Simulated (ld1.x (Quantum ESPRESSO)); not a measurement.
# An odd input for ld1.x (Quantum ESPRESSO) 7.5 (Pb (Z = 82))

Command:

```bash
ld1.x < Pb.in > Pb.out
```

Input:

```
&input
   title='Pb', zed=82., rel=1, dft='noxc', iswitch=3,
   config='[Xe] 4f14 5d10 5f-2 6s2 6p2',
   nld=4, rlderiv=2.50, eminld=-4.0, emaxld=5.0, deld=0.02
 /
 &inputp
   pseudotype=3, lpaw=.true., tm=.true., lloc=-1, rcloc=1.55,
   nlcc=.true., rcore=1.50,
   which_augfun='BESSEL', rmatch_augfun=1.75,
   file_pseudopw='Pb.UPF', file_wfcaegen='ae.wfc', file_wfcncgen='nc.wfc', file_beta='beta', file_chi='chi', file_wfcusgen='us.wfc'
 /
8
6S  1  0   2.00   0.00  1.70  2.00  0.0
6S  1  0   0.00   0.75  1.70  2.00  0.0
6P  2  1   2.00   0.00  2.10  2.30  0.0
6P  2  1   0.00   3.30  2.10  2.30  0.0
5D  3  2  10.00   0.00  1.60  2.05  0.0
5D  3  2   0.00  -0.70  1.60  2.05  0.0
5F  4  3  -2.00   0.05  1.85  2.25  0.0
5F  4  3  -2.00   0.75  1.85  2.25  0.0
 &test
   configts(1)='5d10 6s2 6p2'
 /
```

Output:

```
Program LD1 v.7.5

 %%%%%%%%%%%%%%%%%%%%%%%%%%%%%%%%%%%%%%%%%%%%%%%%%%%%%%%%%%%%%%%%%%%%%%%%%%%%%%
     Error in routine set_dft_from_name (1):
     NOXC: unrecognized dft
 %%%%%%%%%%%%%%%%%%%%%%%%%%%%%%%%%%%%%%%%%%%%%%%%%%%%%%%%%%%%%%%%%%%%%%%%%%%%%%

     stopping ...
```

Question: This input was made by a single change from one that runs to its end. What was changed?

Answer: The change: functional typed as noxc. The program refuses the input: "set_dft_from_name: NOXC: unrecognized dft".
